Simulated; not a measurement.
```yaml
crystal:
  periodic: [true, true, true]
  atoms:
    - {symbol: O, position_ang: [0.308905, 0.980095, 0.145568]}
    - {symbol: C, position_ang: [0.168747, -0.321171, 0.078871]}
    - {symbol: F, position_ang: [1.209576, -0.875797, 0.640614]}
    - {symbol: Se, position_ang: [-1.168915, -1.231742, -0.632534]}
    - {symbol: H, position_ang: [-0.468412, 1.374915, -0.274018]}
basis:
  gaussian: {orbitals: def2-SVPD}
magnetization: {spin_polarized: true, initial_magnetization: 0}
hamiltonian: {xc: {name: r2SCAN}}
```

```sh
$ dft run in.yaml --threads 2 --pin off --events-out ev --progress --plain --max-ram 4352MiB
```

Output, abridged:

```
Error: YAML parse error: error: line 2 column 3: crystal: missing field `lattice` (a structure is typed as `lattice` and `atoms`, a molecule's as `atoms` in Å alone, or read from a run's directory, `checkpoint`)
 --> <input>:2:3
1 | crystal:
2 |   periodic: [true, true, true]
3 |   atoms:
4 |     - {symbol: O, position_ang: [0.308905, 0.980095, 0.145568]}
```

(1) What is wrong with this run?

Results:

(1) The molecule is marked periodic without a cell. The input was rejected before any iteration.
